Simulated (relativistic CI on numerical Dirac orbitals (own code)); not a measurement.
## Forbidden transitions in At⁷⁷⁺

These numbers are calculated, not measured: Dirac-Coulomb-Breit CI, separate exchange-only KLI orbitals for each configuration, model QED (radiative potential, 1s self-energy scaled to tabulated hydrogen-like ionisation energies), unscaled Slater integrals (own radial code, finite nucleus).

Configuration list (outside the closed core 1s2): 2s²2p⁴, 2s2p⁵, 2p⁶, 2s²2p³3s, 2p⁵3s, 2s²2p³3p, 2p⁵3p, 2s²2p³3d, 2p⁵3d, 2s2p⁴3s, 2s2p⁴3p, 2s2p⁴3d, 2s²2p³4s, 2s²2p³4p, 2s²2p³4d, 2s²2p³4f, 2s²2p²3s², 2s²2p²3s3p, 2s²2p³5s, 2s²2p²3s3d, 2s2p⁴4s, 2s²2p³5p, 2s²2p²3p², 2s²2p³5d, 2s²2p³5f, 2s²2p³5g, 2s2p⁴4p, 2s²2p²3p3d, 2s2p⁴4d, 2s2p⁴4f, 2s2p³3s², 2s²2p²3d², 2s2p³3s3p, 2s2p³3s3d, 2s2p³3p², 2s2p³3p3d. Levels of other configurations are missing.

| λ vac (Å) | Lower | Upper | Type | A (s⁻¹) | gf | Branching (%) |
| --- | --- | --- | --- | --- | --- | --- |
| 0.7369 | 2s²2p⁴ ³P2 [1] | 2s²2p³4f ³F3 [137] | E2 | 1.10e+13 | 6.25e-03 | 2.0 |
| 0.7370 | 2s²2p⁴ ³P2 [1] | 2s²2p³4f ³F4 [135] | E2 | 1.84e+13 | 1.35e-02 | 3.4 |
| 0.7791 | 2s²2p⁴ ³P2 [1] | 2s2p⁴3d ³F4 [109] | E2 | 2.34e+13 | 1.91e-02 | 23.8 |
| 0.7819 | 2s²2p⁴ ¹S0 [2] | 2s2p⁴3d ¹D2 [112] | E2 | 2.97e+13 | 1.36e-02 | 4.6 |
| 0.7841 | 2s²2p⁴ ³P2 [1] | 2s2p⁴3d ³P0 [105] | E2 | 4.26e+13 | 3.92e-03 | 2.2 |
| 0.7860 | 2s²2p⁴ ³P2 [1] | 2s2p⁴3d ³F4 [104] | E2 | 9.40e+12 | 7.84e-03 | 43.2 |
| 0.7875 | 2s²2p⁴ ³P2 [1] | 2s2p⁴3d ³D1 [102] | E2 | 1.10e+13 | 3.07e-03 | 4.8 |
| 0.7878 | 2s²2p⁴ ³P2 [1] | 2s2p⁴3d ³D2 [101] | E2 | 7.37e+12 | 3.43e-03 | 3.5 |
| 0.7882 | 2s²2p⁴ ³P2 [1] | 2s2p⁴3d ³F3 [99] | E2 | 5.47e+12 | 3.57e-03 | 6.5 |
| 0.7882 | 2s²2p⁴ ³P2 [1] | 2s2p⁴3d ³D2 [98] | E2 | 7.51e+12 | 3.50e-03 | 3.4 |
| 0.7916 | 2s²2p⁴ ¹S0 [2] | 2s2p⁴3d ³D2 [101] | E2 | 5.40e+12 | 2.53e-03 | 2.5 |
| 0.7920 | 2s²2p⁴ ¹S0 [2] | 2s2p⁴3d ³D2 [98] | E2 | 1.07e+13 | 5.05e-03 | 4.9 |
| 0.7947 | 2s²2p⁴ ³P2 [1] | 2s2p⁴3d ³F4 [94] | E2 | 1.65e+13 | 1.40e-02 | 52.3 |
| 0.7948 | 2s²2p⁴ ³P2 [1] | 2s2p⁴3d ⁵D3 [92] | E2 | 8.20e+12 | 5.43e-03 | 4.3 |
| 0.7949 | 2s²2p⁴ ³P2 [1] | 2s2p⁴3d ⁵D2 [91] | E2 | 4.39e+12 | 2.08e-03 | 4.6 |
| 0.8219 | 2s²2p⁴ ³P1 [3] | 2s²2p³3p ³D3 [159] | E2 | 2.37e+12 | 1.68e-03 | 15.0 |
| 0.8220 | 2s²2p⁴ ³P2 [1] | 2s²2p³3p ¹D2 [58] | E2 | 1.44e+12 | 7.30e-04 | 10.5 |
| 0.8229 | 2s²2p⁴ ¹D2 [4] | 2s²2p³3p ³D3 [159] | E2 | 1.57e+12 | 1.12e-03 | 10.0 |
| 0.8246 | 2s²2p⁴ ¹S0 [2] | 2s²2p³3p ³D2 [60] | E2 | 2.51e+12 | 1.28e-03 | 23.8 |
| 0.8252 | 2s²2p⁴ ³P2 [1] | 2s²2p³3p ³D3 [56] | E2 | 1.78e+12 | 1.27e-03 | 19.0 |
| 0.8252 | 2s²2p⁴ ³P2 [1] | 2s²2p³3p ³F4 [55] | E2 | 3.16e+12 | 2.90e-03 | 30.1 |
| 0.8255 | 2s²2p⁴ ³P2 [1] | 2s²2p³3p ¹P1 [54] | E2 | 2.06e+12 | 6.31e-04 | 18.2 |
| 0.8263 | 2s²2p⁴ ³P2 [1] | 2s²2p³3p ³P2 [53] | E2 | 1.26e+12 | 6.44e-04 | 12.0 |
| 0.8264 | 2s²2p⁴ ³P2 [1] | 2s²2p³3p ⁵P3 [51] | E2 | 1.32e+12 | 9.47e-04 | 14.5 |
| 0.9999 | 2s²2p⁴ ³P2 [1] | 2s²2p³3p ³P0 [18] | E2 | 6.28e+12 | 9.41e-04 | 43.6 |
| 1.0002 | 2s²2p⁴ ³P1 [3] | 2s²2p³3p ¹D2 [58] | E2 | 1.04e+12 | 7.81e-04 | 7.6 |
| 1.0011 | 2s²2p⁴ ³P1 [3] | 2s²2p³3p ³P1 [57] | E2 | 1.52e+12 | 6.85e-04 | 11.3 |
| 1.0016 | 2s²2p⁴ ¹D2 [4] | 2s²2p³3p ¹D2 [58] | E2 | 3.14e+12 | 2.36e-03 | 22.8 |
| 1.0026 | 2s²2p⁴ ¹D2 [4] | 2s²2p³3p ³P1 [57] | E2 | 2.28e+12 | 1.03e-03 | 17.0 |
| 1.0054 | 2s²2p⁴ ³P2 [1] | 2s²2p³3p ³P1 [16] | E2 | 2.47e+12 | 1.12e-03 | 28.7 |
| 1.0055 | 2s²2p⁴ ³P2 [1] | 2s²2p³3p ³D3 [15] | E2 | 2.45e+12 | 2.60e-03 | 28.4 |
| 1.0063 | 2s²2p⁴ ¹D2 [4] | 2s²2p³3p ³D3 [56] | E2 | 7.44e+11 | 7.91e-04 | 7.9 |
| 1.0064 | 2s²2p⁴ ¹D2 [4] | 2s²2p³3p ³F4 [55] | E2 | 1.21e+12 | 1.65e-03 | 11.5 |
| 1.0064 | 2s²2p⁴ ³P1 [3] | 2s²2p³3p ³P2 [53] | E2 | 1.10e+12 | 8.37e-04 | 10.5 |
| 1.0067 | 2s²2p⁴ ³P1 [3] | 2s²2p³3p ⁵P3 [51] | E2 | 6.92e+11 | 7.36e-04 | 7.6 |
| 1.0087 | 2s²2p⁴ ¹S0 [2] | 2s²2p³3p ³P2 [17] | E2 | 1.25e+12 | 9.53e-04 | 15.2 |
| 1.0121 | 2s2p⁵ ³P°2 [5] | 2s2p⁴3p ⁵D°4 [83] | E2 | 1.14e+12 | 1.57e-03 | 6.1 |
| 1.0662 | 2s²2p⁴ ³P1 [3] | 2s²2p³3p ³D1 [37] | E2 | 1.59e+12 | 8.11e-04 | 42.9 |
| 1.0690 | 2s²2p⁴ ¹D2 [4] | 2s²2p³3p ³P2 [36] | E2 | 2.07e+12 | 1.78e-03 | 32.9 |
| 1.0695 | 2s²2p⁴ ³P0 [7] | 2s²2p³3p ³D2 [142] | E2 | 2.45e+12 | 2.10e-03 | 44.5 |
| 1.0725 | 2s²2p⁴ ³P2 [1] | 2s²2p³3p ³D2 [14] | E2 | 4.27e+12 | 3.68e-03 | 75.9 |
| 1.0726 | 2s²2p⁴ ³P2 [1] | 2s²2p³3p ³P1 [13] | E2 | 3.09e+12 | 1.60e-03 | 89.3 |
| 1.0738 | 2s²2p⁴ ³P1 [3] | 2s²2p³3p ³F2 [34] | E2 | 2.84e+12 | 2.45e-03 | 85.4 |
| 1.0740 | 2s²2p⁴ ¹D2 [4] | 2s²2p³3p ³F3 [35] | E2 | 3.63e+12 | 4.40e-03 | 80.8 |
| 1.0796 | 2s²2p⁴ ¹S0 [2] | 2s²2p³3p ³D2 [14] | E2 | 1.17e+12 | 1.03e-03 | 20.9 |

Terms are leading LS components. Brackets give the number of a level in order of energy, since labels repeat. The list gives strong lines, with weight on those to low levels, among the lowest 400 of 1883 levels, so that lines to higher ones, which can be the strongest, are missing. Levels whose partners in the same complex of configurations lie outside the list can be far off, and so can their lines. Rates are taken at the computed energies, electric ones in the length gauge.

At this charge energies of transitions that change n are usually good to better than 1 %, and those within a shell (Δn = 0) to a few per cent.

LS names give the leading component of a level, which can be under half, so a name can repeat, a term be missing and a line seem to break the LS rules.

The calculation behind this needed 4.8 s of wall time on one thread (processor not recorded).
